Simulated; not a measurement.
The numbers below are computed, except where a source is named.
Po V, configuration [Hg]. Code: a radial shooting solver on a logarithmic mesh with Libxc functionals. Model: scalar-relativistic Kohn-Sham, LDA (Slater exchange, Perdew-Wang correlation), spin-polarised, spherical densities, finite nucleus; Fermi nuclear charge, rms radius 5.5628 fm.

Unscreened Slater integrals over Kohn-Sham orbitals (eV). They are taken over the spin-up orbitals.

F0(6s,6s): 13.017
F0(6s,5d): 15.219
G2(6s,5d): 3.1435
F0(6s,5p): 15.828
G1(6s,5p): 1.3493
F0(6s,5s): 16.095
G0(6s,5s): 0.78615
F0(5d,5d): 21.191
F2(5d,5d): 11.168
F4(5d,5d): 7.5085
F0(5d,5p): 23.387
F2(5d,5p): 11.966
G1(5d,5p): 14.696
G3(5d,5p): 9.1837
F0(5d,5s): 24.366
G2(5d,5s): 9.9766
F0(5p,5p): 26.610
F2(5p,5p): 14.355
F0(5p,5s): 28.200
G1(5p,5s): 18.791
F0(5s,5s): 30.224

The calculation behind this took 0.29 s of wall time on one thread (processor not recorded).
